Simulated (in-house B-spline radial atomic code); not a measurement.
Inner levels of neptunium as electrons are removed. A shift is the extra binding of the orbital against the neutral atom ([Rn] 5f4 6d1 7s2). Computed with an all-electron radial atomic-structure program (B-spline basis): non-relativistic Hartree-Fock, average of the configuration, point nuclei.

This level leaves out relativity, spin-orbit splitting included, which matters for heavy ions.

```
  ion  configuration  shift of 1s (eV)  radius of 1s (bohr)  Σ<r²> (bohr²)
Np86+   [He] 2s2 2p3           9956.31             0.016223       0.022107
Np87+   [He] 2s2 2p2           10525.3             0.016215       0.018247
Np88+   [He] 2s2 2p1           11098.3             0.016207       0.014458
Np89+       [He] 2s2           11675.4             0.016199       0.010738
Np90+       [He] 2s1           12169.5             0.016198       0.005688
Np91+            1s2           12666.3             0.016194     0.00069971
Np92+            1s1           14243.4             0.016129     0.00034686
```

Timing: 8 timed runs behind this took 0.01 to 0.14 s of wall time each (median 0.03 s), on one thread (processor not recorded).
